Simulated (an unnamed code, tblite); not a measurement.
Cost and result up the ladder for Cu(P(NMe2)3)(SMe) (C₇H₂₁CuN₃PS) (34 atoms). Total charge 0; singlet. Geometry: r2SCAN-D4/def2-SVP.

```xyz
34

Cu   -1.865   -0.248   -0.959
P     0.061   -0.236    0.031
N    -0.019    0.744    1.416
C    -1.317    1.030    2.001
C     1.113    1.007    2.283
N     0.606   -1.812    0.350
C    -0.357   -2.897    0.333
C     1.856   -2.106    1.022
N     1.482    0.422   -0.701
C     1.443    1.856   -0.963
C     1.992   -0.313   -1.852
H    -2.114    0.801    1.271
H    -1.505    0.434    2.916
H    -1.392    2.100    2.270
H     1.092    2.057    2.629
H     1.111    0.359    3.182
H     2.052    0.849    1.734
H     0.061   -3.777   -0.189
H    -1.264   -2.578   -0.208
H    -0.656   -3.213    1.352
H     2.552   -1.264    0.906
H     2.327   -3.001    0.574
H     1.715   -2.307    2.103
H     2.463    2.214   -1.180
H     0.800    2.111   -1.832
H     1.062    2.398   -0.087
H     1.372   -0.162   -2.761
H     3.015    0.032   -2.078
H     2.027   -1.389   -1.638
S    -3.851   -0.206   -1.761
C    -3.935    1.504   -2.430
H    -3.715    2.263   -1.662
H    -4.961    1.678   -2.791
H    -3.249    1.652   -3.279
```

The unnamed code on 6 threads of Intel Xeon on a shared host; xTB runs through tblite. Times are rough, summed over both states, and most runs start from the orbitals of an earlier one. PBE0-D4/def2-SVP serves as the yardstick here, not as an exact answer. The other state is a doublet.

The xTB rows come from tblite.

Raw xTB energies of ions are shifted by several eV.

```csv
level,functions,wall time,vertical IE (eV),difference from PBE0-D4/def2-SVP (eV)
GFN2-xTB,88,-,11.23,4.43
GFN1-xTB,109,-,12.21,5.41
PBE-D4/def2-SVP,312,23 s,6.49,-0.31
PBE0-D4/def2-SVP,312,46 s,6.80,0.00
```
